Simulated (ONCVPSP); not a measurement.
## Building the ONCV potential for xenon (Xe) (Wu-Cohen, scalar-relativistic).

Input for ONCVPSP 4.0.1:

```
# ATOM AND REFERENCE CONFIGURATION
# atsym  z   nc   nv     iexc    psfile
  Xe 54.00    8    3  -118130      upf
#
#   n    l    f
    1    0    2.00
    2    0    2.00
    2    1    6.00
    3    0    2.00
    3    1    6.00
    3    2   10.00
    4    0    2.00
    4    1    6.00
    4    2   10.00
    5    0    2.00
    5    1    6.00
#
# PSEUDOPOTENTIAL AND OPTIMIZATION
# lmax
    2
#
#   l,   rc,      ep,       ncon, nbas, qcut
    0    1.40    0.00    4    9    4.70
    1    1.85    0.00    5    9    4.80
    2    0.85    0.00    3    7    9.50
#
# LOCAL POTENTIAL
# lloc, lpopt,  rc(5),   dvloc0
    4    4    0.70    3.00
#
# VANDERBILT-KLEINMAN-BYLANDER PROJECTORs
# l, nproj, debl
    0    1    3.00
    1    2    1.40
    2    2    1.80
#
# MODEL CORE CHARGE
# icmod, fcfact, rcfact
    0    0.00    0.00
#
# LOG DERIVATIVE ANALYSIS
# epsh1, epsh2, depsh
   -4.00    5.00    0.02
#
# OUTPUT GRID
# rlmax, drl
    6.00    0.01
#
# TEST CONFIGURATIONS
# ncnf
    4
# nvcnf
#   n    l    f
    3
    4    2   10.00
    5    0    2.00
    5    1    5.00
#
    3
    4    2   10.00
    5    0    2.00
    5    1    4.00
#
    3
    4    2   10.00
    5    0    2.00
    5    1    3.00
#
    3
    4    2   10.00
    5    0    2.00
    5    1    2.00
#
```

Command:

```bash
oncvpsp.x < Xe.dat > Xe.out
```

Output (shortened: citation, most of the input echo, consistency checks and plot data are left out):

```
ONCVPSP  (Optimized Norm-Conservinng Vanderbilt PSeudopotential)
scalar-relativistic version 4.0.1

#   n    l    f        energy (Ha)
    1    0    2.00    -1.2630445E+03
    2    0    2.00    -1.9656485E+02
    2    1    6.00    -1.7640442E+02
    3    0    2.00    -4.0198299E+01
    3    1    6.00    -3.3686656E+01
    3    2   10.00    -2.4020194E+01
    4    0    2.00    -7.2491991E+00
    4    1    6.00    -5.1864854E+00
    4    2   10.00    -2.1800926E+00
    5    0    2.00    -7.2710585E-01
    5    1    6.00    -3.0285708E-01

Reference configufation results
  iterations    25
  all-electron total energy (Ha)   -7.44649847D+03

Begin loop to  construct optimized pseudo wave functions
and semi-local pseudopoentials for all angular momenta

Calculating optimized projector #   1

 for l=   0

    Fraction of norm inside rc  0.223126
    Optimizing pswf for qcut=   4.69 a_B^-1,  ecut=  10.99 Ha
    Residual kinetic energy error=  3.89D-03 Ha

    Energy error per electron        Cutoff
         Ha          eV             Ha
         0.01000     0.27211        7.00
         0.00100     0.02721       92.40
         0.00010     0.00272      124.32
         0.00001     0.00027      170.67

   Wellstate for l =  1  n =  6
     eigenvalue =   1.0971
     asymptotic potential =   1.5971
     half-point radius =  3.4073

Calculating optimized projector #   1

 for l=   1

    Fraction of norm inside rc  0.325307
    Optimizing pswf for qcut=   4.80 a_B^-1,  ecut=  11.53 Ha
    Residual kinetic energy error=  1.75D-04 Ha

    Energy error per electron        Cutoff
         Ha          eV             Ha
         0.01000     0.27211        6.10
         0.00100     0.02721        9.43
         0.00010     0.00272       15.25
         0.00001     0.00027       67.09

Calculating optimized projector #   2

 for l=   1

    Fraction of norm inside rc  0.204344
    Optimizing pswf for qcut=   4.80 a_B^-1,  ecut=  11.53 Ha
    Residual kinetic energy error=  4.77D-03 Ha

    Energy error per electron        Cutoff
         Ha          eV             Ha
         0.01000     0.27211        7.70
         0.00100     0.02721       58.10
         0.00010     0.00272       93.74
         0.00001     0.00027      103.71

WARNING wellstate: negative energy specified for n= 5 l=  2
WARNING scattering state with energy  0.25000000
WARNING will be used for the first projector

   Wellstate for l =  2  n =  5
     eigenvalue =   0.2500
     asymptotic potential =   0.7500
     half-point radius =  5.3099

Calculating optimized projector #   1

 for l=   2

    Fraction of norm inside rc  0.518643
    Optimizing pswf for qcut=   9.52 a_B^-1,  ecut=  45.30 Ha
    Residual kinetic energy error=  1.22D-02 Ha

    Energy error per electron        Cutoff
         Ha          eV             Ha
         0.01000     0.27211       46.49
         0.00100     0.02721      153.39
         0.00010     0.00272      282.23

Calculating optimized projector #   2

 for l=   2

    Fraction of norm inside rc  0.026183
    Optimizing pswf for qcut=   9.52 a_B^-1,  ecut=  45.30 Ha
    Residual kinetic energy error=  1.26D-03 Ha

    Energy error per electron        Cutoff
         Ha          eV             Ha
         0.01000     0.27211       33.98
         0.00100     0.02721       46.34
         0.00010     0.00272       78.65
         0.00001     0.00027      236.00

Construct Vanderbilt / Kleinmman-Bylander projectors

B matrix Hermiticity error, ll=   1
   1   2    1.2471E-04

  Orthonormal projector coefficients  1.4271E+01  2.7669E+00

B matrix Hermiticity error, ll=   2
   1   2    3.3152E-04

  Orthonormal projector coefficients  1.1391E+01  4.7561E+00

Pseudoatom total energy -126.086508

Diagnostic tests using Vanderbilt-Kleinman-Bylander pseudopotentials
  1 or more projectors used as specified by nproj input data

   l    rcore       rmatch      e in        delta e   norm test  slope test

   0   1.4026516   1.4452391  -0.7271059   0.0000020   1.0000066   0.9999842

   1   1.8580393   1.9144534  -0.3028571  -0.0000002   1.0000522   1.0006737
   1   1.8580393   1.9144534   1.0971429   0.0000046   1.0002004   1.0002004

   2   0.8537238   0.8796447  -2.1800926  -0.0002128   1.0002604   1.0001099
   2   0.8537238   0.8796447   0.2500000  -0.0001718   1.0005859   1.0005859

 Testing for bound ghosts
   n   l    E NL Schr. Eq   E Basis Diag.   E Cutoff

       0                      -16.276993    131.90  WARNING - GHOST(-)
   1   0       -0.727104       -0.716663    131.90

       1                       -3.055997    113.95  WARNING - GHOST(-)
   2   1       -0.302857       -0.297437    113.95

   3   2       -2.180305       -2.173470    353.35

 Testing for highly-localized positive-energy ghosts
       l    <radius>/rc     E Basis Diag.   E Cutoff

       0        0.951492        1.443058    131.90  WARNING - GHOST(+)

Test configuration 0

   n   l     f        eae           eps        diff
   1   0  2.0000-1263.04450478
   2   0  2.0000 -196.56485023
   2   1  6.0000 -176.40442125
   3   0  2.0000  -40.19829944
   3   1  6.0000  -33.68665630
   3   2 10.0000  -24.02019355
   4   0  2.0000   -7.24919914
   4   1  6.0000   -5.18648537
   4   2 10.0000   -2.18009264   -2.18030545   -2.13D-04
   5   0  2.0000   -0.72710585   -0.72710385    2.00D-06
   5   1  6.0000   -0.30285708   -0.30285732   -2.42D-07

    Total energies and differences
      AE_ref= -7.44649847D+03  AE_tst= -7.44649847D+03  dif=  0.00D+00
      PS_ref= -1.26086508D+02  PS_tst= -1.26086508D+02  dif= -2.42D-13
      PSP excitation error=  2.42D-13

Test configuration 1

   n   l     f        eae           eps        diff
   1   0  2.0000-1263.42004536
   2   0  2.0000 -196.93855391
   2   1  6.0000 -176.77835235
   3   0  2.0000  -40.57095811
   3   1  6.0000  -34.05933697
   3   2 10.0000  -24.39290496
   4   0  2.0000   -7.61972190
   4   1  6.0000   -5.55673246
   4   2 10.0000   -2.54930599   -2.54680607    2.50D-03
   5   0  2.0000   -1.07100691   -1.07076685    2.40D-04
   5   1  5.0000   -0.62609274   -0.62599021    1.03D-04

    Total energies and differences
      AE_ref= -7.44649847D+03  AE_tst= -7.44603710D+03  dif=  4.61D-01
      PS_ref= -1.26086508D+02  PS_tst= -1.25625037D+02  dif=  4.61D-01
      PSP excitation error= -1.00D-04

Test configuration 2

   n   l     f        eae           eps        diff
   1   0  2.0000-1263.84473762
   2   0  2.0000 -197.35995864
   2   1  6.0000 -177.20015047
   3   0  2.0000  -40.99044108
   3   1  6.0000  -34.47885726
   3   2 10.0000  -24.81249372
   4   0  2.0000   -8.03519634
   4   1  6.0000   -5.97167331
   4   2 10.0000   -2.96237684   -2.95548939    6.89D-03
   5   0  2.0000   -1.44777153   -1.44704079    7.31D-04
   5   1  4.0000   -0.98076371   -0.98031784    4.46D-04

    Total energies and differences
      AE_ref= -7.44649847D+03  AE_tst= -7.44523623D+03  dif=  1.26D+00
      PS_ref= -1.26086508D+02  PS_tst= -1.24824179D+02  dif=  1.26D+00
      PSP excitation error= -8.74D-05

Test configuration 3

psatom: WARNING lschvkbb convergence error n,l,iter=   1   0  51
ea(ii),et,emin,emax -1.779081E+00 -1.803709E+00 -1.803709E+00 -1.803709E+00
run_config: WARNING for fully non-local PS atom, stg. 1
 WARNING no output for configuration 4

Test configuration 4

psatom: WARNING lschvkbb convergence error n,l,iter=   1   0  39
ea(ii),et,emin,emax -1.772260E+00 -1.806072E+00 -1.806072E+00 -1.806072E+00
run_config: WARNING for fully non-local PS atom, stg. 1
 WARNING no output for configuration 5
```

Note: ghosts flagged at negative energy: s at -442.9 eV, p at -83.2 eV; GHOST(+) flagged for s at 39.3 eV. A true bound ghost makes a file unfit for plane-wave use.

The run took about 3.8 s on one core of a shared server CPU.
